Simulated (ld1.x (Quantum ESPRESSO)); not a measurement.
## N (Z = 7): TM pseudisation with revPBE, scalar-relativistic reference atom.

Input for ld1.x (Quantum ESPRESSO) 7.5:

```
&input
   title='N', zed=7., rel=1, dft='REVPBE', iswitch=3,
   config='[He] 2s1 2p4 3d-2',
   nld=3, rlderiv=2.70, eminld=-3.0, emaxld=5.0, deld=0.02
 /
 &inputp
   pseudotype=2, tm=.true., lloc=2,
   nlcc=.false.,
   file_pseudopw='N.UPF', file_wfcaegen='ae.wfc', file_wfcncgen='nc.wfc', file_beta='beta', file_chi='chi'
 /
3
2S  1  0   1.00   0.00  0.70  0.70  0.0
2P  2  1   4.00   0.00  2.50  2.50  0.0
3D  3  2  -2.00   0.35  2.30  2.30  0.0
 &test
   configts(1)='2s1 2p4'
 /
```

Command:

```bash
ld1.x < N.in > N.out
```

The program printed (shortened: banner, matrices, multipoles, cross overlaps and the repeated all-electron block are left out):

```
Program LD1 v.7.5
     --------------------------- All-electron run ----------------------------

     N
     scalar relativistic calculation

     atomic number is  7.00
     dft =REVPBE   lsd =0 sic =0 latt =0  beta=0.20 tr2=1.0E-14
     Exchange-correlation= REVPBE
                           (   1   4   4   4   0   0   0)
     mesh =1085 r(mesh) =  99.89202 a.u. xmin = -7.00 dx = 0.01250
     1 Ry =  13.60569312 eV, c = 137.03599908

     n l     nl                  e(Ry)          e(Ha)          e(eV)
     1 0     1S 1( 2.00)       -28.3596       -14.1798      -385.8517
     2 0     2S 1( 1.00)        -1.4015        -0.7007       -19.0683
     2 1     2P 1( 4.00)        -0.5487        -0.2744        -7.4656

     final scf error:  3.9E-15 reached in  23 iterations

     Etot =    -108.161632 Ry,     -54.080816 Ha,   -1471.613967 eV

     Ekin =     107.942289 Ry,      53.971144 Ha,    1468.629656 eV
     Encl =    -254.439191 Ry,    -127.219596 Ha,   -3461.821555 eV
     Eh   =      51.447978 Ry,      25.723989 Ha,     699.985395 eV
     Exc  =     -13.112707 Ry,      -6.556353 Ha,    -178.407463 eV

     normalization and overlap integrals

     s(1S/1S) =  1.000000  <r> =   0.2293  <r2> =    0.0712  r(max) =   0.1483
     s(2S/2S) =  1.000000  <r> =   1.3146  <r2> =    2.0956  r(max) =   1.0167
     s(2P/2P) =  1.000000  <r> =   1.4711  <r2> =    2.8576  r(max) =   0.9793

     ------------------------ End of All-electron run ------------------------

     --------------------- Generating NC pseudopotential ---------------------

      Generating local pot.: lloc=2, matching radius rcloc =   2.3000

      Wfc   2S  rcut= 0.708  Using Troullier-Martins method

      Wfc   2P  rcut= 2.470  Using Troullier-Martins method

     ------------------- End of pseudopotential generation -------------------

     Computing logarithmic derivative in   2.71247
     Computing logarithmic derivative in   2.71247
     Computing the partial wave expansion
     R is outside the sphere for l=    0 j= 0.00
     R is outside the sphere for l=    1 j= 0.00
       no projector for channel:   2

     ---------------------- Testing the pseudopotential ----------------------

     N
     scalar relativistic calculation

     atomic number is  7.00   valence charge is  5.00
     dft =REVPBE   lsd =0 sic =0 latt =0  beta=0.20 tr2=1.0E-14
     mesh =1085 r(mesh) =  99.89202 xmin = -7.00 dx = 0.01250

     n l     nl             e AE (Ry)        e PS (Ry)    De AE-PS (Ry)
     1 0     2S   1( 1.00)       -1.40149       -1.40149       -0.00001
     2 1     2P   1( 4.00)       -0.54871       -0.54871        0.00000

     eps = 3.9E-15  iter =  6

     Etot =    -108.161632 Ry,     -54.080816 Ha,   -1471.613967 eV
     Etotps =   -17.834167 Ry,      -8.917083 Ha,    -242.646202 eV

     Ekin =      12.288805 Ry,       6.144403 Ha,     167.197713 eV
     Encl =     -37.901514 Ry,     -18.950757 Ha,    -515.676370 eV
     Ehrt =      15.464338 Ry,       7.732169 Ha,     210.403043 eV
     Ecxc =      -4.310474 Ry,      -2.155237 Ha,     -58.646983 eV
     Epseu=      -3.375323 Ry,      -1.687661 Ha,     -45.923605 eV

     ---------------------- End of pseudopotential test ----------------------
```

Generation and configuration tests took about 0.8 s on one core of a shared server CPU.
